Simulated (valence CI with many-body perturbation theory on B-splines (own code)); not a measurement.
**Forbidden lines of Lr XCVIII**

Calculated by relativistic CI+MBPT: four valence electrons over a frozen Dirac-Fock core [He], a basis of 11 s, 11 p, 10 d, 8 f, 5 g, 2 h functions for each j, with the one-electron correlation potential Σ1, the two-electron term Σ2, the three-electron term Σ3, Breit, model QED; selected CI, second order for the rest, scaled by the run's own slope (own B-spline code, finite nucleus).

The last digits are not significant, and no measured levels were compared; by estimate large intervals hold to a few tenths of a per cent, small ones and those within an open d or f shell to about a per cent. Among the levels kept, up to 1200 cm⁻¹ of a level comes from second order outside the variational space, and about a tenth of that is noise between levels of different J, which matters for small intervals.

Lines 51 to 100 of 113 in falling wavelength, among levels below 35940 eV, chosen from the decays that carry over 1 % of a level's rate. Wavelengths and rates use the calculated energies. Electric multipoles are in the length gauge with retardation, E1 and E2 with the static RPA response of the core. M1 uses the relativistic operator with retardation. Weak lines are less certain than strong ones. Lines between different terms over intervals too small for the method are left out, as are lines whose strength nearly cancels. The highest levels of a list are the least certain.

Levels are named by their leading jj configuration (3d3/2^4 stands for four electrons in 3d with j = 3/2), which in mixed levels can hold well under half, so a name can repeat and another be missing. Letters in brackets count levels of one name in rising energy.

```csv
λ vac (Å),Upper,Lower,Type,A (s⁻¹),Branch %
0.6289,(2s^2 2p3/2 3d5/2) J=4,(2s^2 2p3/2^2) J=2,M2,1.22e+12,12.1
0.4796,(2s 2p1/2^2 4p3/2) J=2,(2s 2p1/2^2 2p3/2) J=2,E2,3.21e+12,1.7
0.4793,(2s^2 2p1/2 4p3/2) J=1,(2s^2 2p1/2 2p3/2) J=2,E2,2.37e+12,1.2
0.4793,(2s^2 2p1/2 4p3/2) J=2,(2s^2 2p1/2 2p3/2) J=2,E2,3.14e+12,1.6
0.4790,(2s^2 2p1/2 4p3/2) J=1,(2s^2 2p1/2 2p3/2) J=1,E2,2.28e+12,1.2
0.4759,(2s 2p1/2^2 4f7/2) J=3,(2s 2p1/2^2 2p3/2) J=1,E2,4.11e+13,3.1
0.4743,(2s 2p1/2 2p3/2 3p3/2) J=3 [a],(2s 2p1/2^2 2p3/2) J=2,E2,3.14e+12,2.3
0.4736,(2s 2p1/2 2p3/2 3p3/2) J=4,(2s 2p1/2^2 2p3/2) J=2,E2,2.37e+13,16.0
0.4735,(2s 2p1/2 2p3/2 3p3/2) J=2 [a],(2s 2p1/2^2 2p3/2) J=2,E2,9.87e+12,1.1
0.4733,(2s 2p1/2^2 4f7/2) J=4,(2s 2p1/2^2 2p3/2) J=2,E2,3.86e+13,3.1
0.4731,(2s^2 2p1/2 3p3/2) J=2,(2s^2 2p1/2^2) J=0,E2,1.14e+13,14.6
0.4730,(2s^2 2p1/2 3p3/2) J=1,(2s^2 2p1/2^2) J=0,M1,1.61e+12,2.4
0.4728,(2s^2 2p1/2 4f7/2) J=4,(2s^2 2p1/2 2p3/2) J=2,E2,5.02e+13,3.9
0.4726,(2s^2 2p1/2 4f7/2) J=3,(2s^2 2p1/2 2p3/2) J=1,E2,4.53e+13,3.5
0.4713,(2s^2 2p3/2 3p3/2) J=3,(2s^2 2p1/2 2p3/2) J=2,E2,5.02e+12,5.2
0.4713,(2s^2 2p3/2 3p3/2) J=3,(2s^2 2p1/2 2p3/2) J=2,M1,1.23e+12,1.3
0.4713,(2s^2 2p3/2 3p3/2) J=1,(2s^2 2p1/2 2p3/2) J=2,E2,1.25e+13,13.0
0.4711,(2s^2 2p3/2 3p3/2) J=3,(2s^2 2p1/2 2p3/2) J=1,E2,6.63e+12,6.8
0.4710,(2s^2 2p3/2 3p3/2) J=1,(2s^2 2p1/2 2p3/2) J=1,E2,1.42e+12,1.5
0.4710,(2s^2 2p3/2 3p3/2) J=1,(2s^2 2p1/2 2p3/2) J=1,M1,1.04e+12,1.1
0.4704,(2s^2 2p3/2 3p3/2) J=2,(2s^2 2p1/2 2p3/2) J=2,E2,1.02e+13,10.3
0.4702,(2s^2 2p3/2 3p3/2) J=2,(2s^2 2p1/2 2p3/2) J=1,E2,4.39e+12,4.4
0.4701,(2s^2 2p3/2 3d5/2) J=4,(2s 2p1/2^2 2p3/2) J=2,E2,1.24e+12,12.4
0.4696,(2s^2 2p3/2 3p3/2) J=0,(2s^2 2p1/2 2p3/2) J=2,E2,1.43e+13,12.2
0.4694,(2s^2 2p3/2 3p3/2) J=0,(2s^2 2p1/2 2p3/2) J=1,M1,1.23e+12,1.0
0.4634,(2s 2p1/2 2p3/2 3d5/2) J=5,(2s 2p1/2^2 2p3/2) J=2,E3,3.11e+11,12.5
0.4627,(2p1/2^2 2p3/2 3d3/2) J=2,(2s 2p1/2^2 2p3/2) J=1,E2,3.40e+13,2.7
0.4626,(2s 2p1/2 2p3/2 3d3/2) J=2 [a],(2s^2 2p1/2 2p3/2) J=1,E2,3.28e+13,1.4
0.4626,(2s 2p1/2 2p3/2 3d3/2) J=0 [a],(2s^2 2p1/2 2p3/2) J=2,E2,6.48e+12,1.1
0.4625,(2p1/2^2 2p3/2 3d3/2) J=3,(2s 2p1/2^2 2p3/2) J=1,E2,6.06e+13,7.3
0.4625,(2s 2p1/2 2p3/2 3d3/2) J=3 [a],(2s^2 2p1/2 2p3/2) J=1,E2,5.52e+13,2.6
0.4624,(2s 2p1/2^2 3d3/2) J=2,(2s^2 2p1/2^2) J=0,E2,8.01e+13,6.9
0.4622,(2s 2p1/2 2p3/2 3d3/2) J=4,(2s^2 2p1/2 2p3/2) J=2,E2,7.87e+13,20.6
0.4610,(2s^2 2p3/2 3d5/2) J=4,(2s^2 2p1/2 2p3/2) J=2,M2,7.51e+11,7.5
0.4610,(2s^2 2p3/2 3d5/2) J=4,(2s^2 2p1/2 2p3/2) J=2,E3,1.29e+11,1.3
0.4608,(2s^2 2p3/2 3d5/2) J=4,(2s^2 2p1/2 2p3/2) J=1,E3,2.30e+11,2.3
0.4602,(2p1/2^2 2p3/2 3d3/2) J=2,(2s 2p1/2^2 2p3/2) J=2,E2,7.32e+13,5.9
0.4600,(2p1/2^2 2p3/2 3d3/2) J=3,(2s 2p1/2^2 2p3/2) J=2,E2,4.64e+13,5.6
0.4600,(2s 2p1/2 2p3/2 3d3/2) J=2 [c],(2s^2 2p1/2 2p3/2) J=2,E2,2.82e+13,1.8
0.4600,(2s 2p1/2 2p3/2 3d3/2) J=3 [c],(2s^2 2p1/2 2p3/2) J=2,E2,3.00e+13,2.9
0.4599,(2p1/2^2 2p3/2 3d3/2) J=1,(2s 2p1/2^2 2p3/2) J=2,E2,9.77e+13,4.4
0.4598,(2s 2p1/2 2p3/2 3d3/2) J=2 [c],(2s^2 2p1/2 2p3/2) J=1,E2,3.28e+13,2.1
0.4597,(2s 2p1/2 2p3/2 3d3/2) J=3 [c],(2s^2 2p1/2 2p3/2) J=1,E2,1.11e+13,1.1
0.4596,(2p1/2^2 2p3/2 3d3/2) J=0,(2s 2p1/2^2 2p3/2) J=2,E2,1.08e+14,20.3
0.4595,(2s 2p1/2 2p3/2 3d3/2) J=1 [c],(2s^2 2p1/2 2p3/2) J=1,E2,6.56e+13,2.1
0.4553,(2s 2p1/2 2p3/2 3d5/2) J=4 [a],(2s^2 2p1/2 2p3/2) J=2,E2,4.12e+12,3.1
0.4546,(2p1/2^2 2p3/2 3d5/2) J=2,(2s 2p1/2^2 2p3/2) J=1,E2,7.29e+13,1.6
0.4544,(2s 2p1/2 2p3/2 3d5/2) J=2 [a],(2s^2 2p1/2 2p3/2) J=1,E2,7.52e+13,1.5
0.4541,(2s 2p1/2^2 3d5/2) J=2,(2s^2 2p1/2^2) J=0,E2,1.36e+14,2.2
0.4540,(2s 2p1/2 2p3/2 3d5/2) J=3 [b],(2s^2 2p1/2 2p3/2) J=2,E2,6.63e+13,1.2
```

Run time: the calculation behind this took 81 s (wall time) on one thread of Intel Xeon Platinum 8488C (Sapphire Rapids). The host was shared with other jobs.
